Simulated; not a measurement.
The lawrencium ion Lr59+, 44 electrons, occupied as [Kr] 4d8 (the NIST ground configuration). Calculated with a radial shooting solver on a logarithmic mesh with Libxc functionals: scalar-relativistic Kohn-Sham, PBE, spin-polarised, spherical densities, finite nucleus; open shells are filled with parallel spins first (spin-orbit coupling, left out, can overturn this in heavy ions); Fermi nuclear charge, rms radius 5.95 fm (estimated from 0.836 A^(1/3) + 0.57 fm).

Normalised radial functions P(r) = r R(r), r in bohr:

```
   r/bohr * 4d down (the largest magnitude, 2.13, reaches the edge; | marks zero)
 0.000784                             *
0.0009966                             *
 0.001267                             *
 0.001598                             *
 0.002031                             *
 0.002582                             *
 0.003256                             *
  0.00414                             *
 0.005263                             *
 0.006637                             *
 0.008437                             *
  0.01064                             |*
  0.01353                             |*
   0.0172                             | *
  0.02169                             |  *
  0.02757                             |     *
  0.03505                             |        *
   0.0442                             |           *
  0.05618                             |               *
  0.07142                             |                 *
  0.09007                             |                *
   0.1145                             |         *
   0.1456                          *  |
   0.1836            *                |
   0.2334  *                          |
   0.2967  *                          |
   0.3741           *                 |
   0.4756                     *       |
   0.6046                           * |
   0.7625                             *
```

4d down: eigenvalue -3914.3 eV, 1 radial node at r = 0.138 bohr, <r> = 0.268 bohr, 90 % of the charge inside 0.390 bohr.

Timing: the calculation behind this took 0.21 s on one thread (processor not recorded).
